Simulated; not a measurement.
Gas-phase electronic energies from the program, PBE0-D4/def2-TZVP geometries. CBS: MP2 limit from def2 TZ/QZ plus the TZ coupled-cluster correction, frozen cores. DFT in def2-TZVPP. Elements past krypton have def2 core potentials. For Sn outer-core shells are correlated without core-valence functions, which leaves a few kJ/mol of doubt a bond. Each species was taken in one conformer, which may not be the lowest.

Consider the redistribution: `N[SiH2]O[SiH2]N` + `O=[CH][SnH3]` → `N[SiH2][SnH3]` + `N[SiH2]OC=O`.

| level | ΔE (eV) |
| --- | --- |
| r2SCAN-D4 | 0.38 |
| r2SCAN | 0.38 |
| HF/def2-TZVPP | 0.58 |
| SCS-MP2/def2-TZVPP | 0.56 |
| CCSD(T)/def2-TZVPP | 0.49 |
| HF/def2-QZVPP | 0.61 |
| MP2/def2-QZVPP | 0.51 |
| CCSD/CBS(def2) | 0.53 |

What does CCSD(T)/CBS give? (Estimate.)

The program gave: +0.50 eV. The listed levels differ from it by -0.12, -0.12, 0.08, 0.06, -0.01, 0.11, 0.01, 0.03 eV.

Largest T1 diagnostic among the species: 0.016.

In def2-TZVPP, CCSD(T) changes the Hartree–Fock value by −0.09 eV (the triples alone add −0.03 eV) and MP2 changes it by −0.09 eV.

CCSD(T)/CBS has its own doubt, a few kJ/mol and more with outer-core shells, so smaller differences from it don't rank the levels.

Wall times of runs on species here (7 to 13 atoms): PBE0-D4/def2-TZVPP single point (4 runs), 1.4 to 9.5 s each on 2 to 4 threads; PBE0-D4/def2-TZVP vibrational analysis (2 runs), 78 s to 3.2 min each on 2 threads. They ran on Arm Neoverse V1 or Intel Xeon 6975P-C (where recorded). Some hosts were shared, and the program was a development build.
